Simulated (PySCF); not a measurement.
Species: W(CO)6, C₆O₆W (singlet state).
Cartesian coordinates in Å at the PBE0-D3(BJ)/def2-SVP level; atoms count from 1:
```xyz
13
C6O6W angstrom
W      0.0029   -0.0042    0.0018
C     -0.0161   -0.0150    2.0741
O     -0.0304   -0.0209    3.2159
C      0.0196    0.0075   -2.0703
O      0.0295    0.0152   -3.2121
C      2.0754    0.0020    0.0203
O      3.2172    0.0053    0.0312
C     -2.0692   -0.0097   -0.0178
O     -3.2110   -0.0139   -0.0311
C      0.0024    2.0678    0.0120
O     -0.0001    3.2096    0.0177
C      0.0043   -2.0770   -0.0077
O      0.0061   -3.2187   -0.0118
```

Theory: PySCF 2.14.0, PBE0-D3(BJ)/def2-SVP geometry optimisation, gas phase, def2 core potentials past Kr.

(1) Which atoms are bound to W1, and at what distances?

(2) List the angles at W1.

(3) What is the shape at W1?

(4) What are the other bond lengths?

(5) Give some angles away from the centre.

(6) What are the rotational constants (commonest isotopes, rigid rotor)?

Results:

(1) 6 atoms: C10 2.072 Å, C8 2.072 Å, C4 2.072 Å, C2 2.072 Å, C6 2.073 Å, C12 2.073 Å. The nearest atom not counted as bound is O11, at 3.21 Å (others tie with it).

(2) 
```json
{"angle": "C10–W1–C12", "degrees": "180.0", "distance of the outer atoms (Å)": "4.14"}
{"angle": "C6–W1–C8", "degrees": "180.0", "distance of the outer atoms (Å)": "4.14"}
{"angle": "C2–W1–C4", "degrees": "179.9", "distance of the outer atoms (Å)": "4.14"}
{"angle": "C8–W1–C10", "degrees": "90.1", "distance of the outer atoms (Å)": "2.93"}
{"angle": "C6–W1–C12", "degrees": "90.1", "distance of the outer atoms (Å)": "2.93"}
{"angle": "C4–W1–C12", "degrees": "90.1", "distance of the outer atoms (Å)": "2.93"}
{"angle": "C4–W1–C6", "degrees": "90.0", "distance of the outer atoms (Å)": "2.93"}
{"angle": "C2–W1–C8", "degrees": "90.0", "distance of the outer atoms (Å)": "2.93"}
{"angle": "C2–W1–C10", "degrees": "90.0", "distance of the outer atoms (Å)": "2.93"}
{"angle": "C2–W1–C6", "degrees": "90.0", "distance of the outer atoms (Å)": "2.93"}
{"angle": "C2–W1–C12", "degrees": "90.0", "distance of the outer atoms (Å)": "2.93"}
{"angle": "C4–W1–C10", "degrees": "90.0", "distance of the outer atoms (Å)": "2.93"}
{"angle": "C4–W1–C8", "degrees": "89.9", "distance of the outer atoms (Å)": "2.93"}
{"angle": "C8–W1–C12", "degrees": "89.9", "distance of the outer atoms (Å)": "2.93"}
{"angle": "C6–W1–C10", "degrees": "89.8", "distance of the outer atoms (Å)": "2.93"}
```

(3) Octahedral: the three widest angles are 180.0°, 180.0° and 179.9°, the others run from 89.8° to 90.1°.

(4) C2–O3 and 5 like bonds 1.142 Å.

(5) W1–C2–O3 179.8°.

(6) A = 583.5, B = 582.9, C = 582.1 MHz: a spherical top.

Point group: Oh (every atom within 0.08 Å of its image). Charge 0, singlet. Whether it is a minimum is left open (no frequencies).

Hardware: one thread of an Arm Neoverse V2, no GPU, shared host with 32 logical CPUs at a one-minute load of 13. Cost: 3.6 min, 0.95 GiB resident at most. This is the geometry optimisation.
